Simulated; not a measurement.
Reactions of CH6BFSn, SMILES `[BH2][SnH2][CH2]F`.

Computed with an electronic-structure code on PBE0-D4/def2-TZVP structures; ΔE is electronic, products minus reactants. CCSD(T)/CBS is the MP2 limit (def2-TZVPP, def2-QZVPP) plus CCSD(T) − MP2 in def2-TZVPP, frozen cores. This one scheme is used for every species. DFT in def2-TZVPP. Elements past krypton have def2 core potentials. For Ge, Sn outer-core shells are correlated without core-valence functions, which leaves a few kJ/mol of doubt a bond. Scalar relativity is left out up to krypton. Each species was taken in one conformer, which may not be the lowest.

```json
{"reaction": "`[BH2][SnH2][CH2]F` + `C[SiH](F)Cl` → `B[Si](C)(F)Cl` + `F[CH2][SnH3]`", "CCSD(T)/CBS(def2) (kcal/mol)": "4.1"}
{"reaction": "`[BH2][SnH2][CH2]F` + `C=CCN[SiH3]` → `BN([SiH3])CC=C` + `F[CH2][SnH3]`", "CCSD(T)/CBS(def2) (kcal/mol)": "-37.3"}
{"reaction": "`[BH2][SnH2][CH2]F` + `C=C(S)Cl` → `BSC(=C)Cl` + `F[CH2][SnH3]`", "CCSD(T)/CBS(def2) (kcal/mol)": "-25.8"}
{"reaction": "`[BH2][SnH2][CH2]F` + `S[CH2][GeH3]` → `BS[CH2][GeH3]` + `F[CH2][SnH3]`", "CCSD(T)/CBS(def2) (kcal/mol)": "?"}
{"reaction": "`[BH2][SnH2][CH2]F` + `C=CS` → `BSC=C` + `F[CH2][SnH3]`", "CCSD(T)/CBS(def2) (kcal/mol)": "-28.1"}
{"reaction": "`[BH2][SnH2][CH2]F` + disilane → `[BH2][SnH2][SiH2][SiH3]` + fluoromethane", "CCSD(T)/CBS(def2) (kcal/mol)": "?"}
{"reaction": "`[BH2][SnH2][CH2]F` + H–F → `BF` + `F[CH2][SnH3]`", "CCSD(T)/CBS(def2) (kcal/mol)": "-35.4"}
```

(1) Fill in the missing values. (Estimate.)

Largest T1 diagnostic: 0.014, for `BSC=C`.

Answers

(1) The calculation gave: `[BH2][SnH2][CH2]F` + `S[CH2][GeH3]` → `BS[CH2][GeH3]` + `F[CH2][SnH3]`: -28.0 kcal/mol; `[BH2][SnH2][CH2]F` + disilane → `[BH2][SnH2][SiH2][SiH3]` + fluoromethane: -18.7 kcal/mol.

Wall-clock times of runs on species here (2 to 16 atoms): PBE0-D4/def2-TZVPP single point (17 runs), 0.15 to 4.4 s each; MP2/def2-QZVPP single point (13 runs), 8.5 to 49 s each; PBE0-D4/def2-TZVP relaxation (17 runs), 0.76 to 76 s each; PBE0-D4/def2-TZVP vibrational analysis (14 runs), 1.2 s to 4.2 min each. They ran on 2 to 4 threads of various AMD EPYC, Arm Neoverse and Intel Xeon processors (where recorded). Some hosts were shared with other jobs. The program was a development build.
